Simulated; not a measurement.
Al IV, configuration [Ne]. Method: Dirac Kohn-Sham, LDA (Slater exchange, Perdew-Wang correlation), spin-unpolarised, spherical densities, point nucleus; speed of light set to 205.554 atomic units (1.5 times the physical value, a model run); computed with a radial shooting solver on a logarithmic mesh with Libxc functionals.

Unscreened Slater integrals over Kohn-Sham orbitals (hartree). Large and small components are both included.

| integral | value |
|---|---|
| F0(2p3/2,2p3/2) | 1.5407 |
| F2(2p3/2,2p3/2) | 0.70256 |
| F0(2p3/2,2p1/2) | 1.5419 |
| G2(2p3/2,2p1/2) | 0.70276 |
| F0(2p3/2,2s1/2) | 1.4845 |
| G1(2p3/2,2s1/2) | 0.88751 |
| F0(2p3/2,1s1/2) | 2.1845 |
| G1(2p3/2,1s1/2) | 0.28661 |
| F0(2p1/2,2p1/2) | 1.5432 |
| F0(2p1/2,2s1/2) | 1.4855 |
| G1(2p1/2,2s1/2) | 0.88759 |
| F0(2p1/2,1s1/2) | 2.1885 |
| G1(2p1/2,1s1/2) | 0.28748 |
| F0(2s1/2,2s1/2) | 1.4491 |
| F0(2s1/2,1s1/2) | 2.0541 |
| G0(2s1/2,1s1/2) | 0.16198 |
| F0(1s1/2,1s1/2) | 7.7930 |

Cost: the calculation behind this took 0.06 s (wall time) on one thread (processor not recorded).
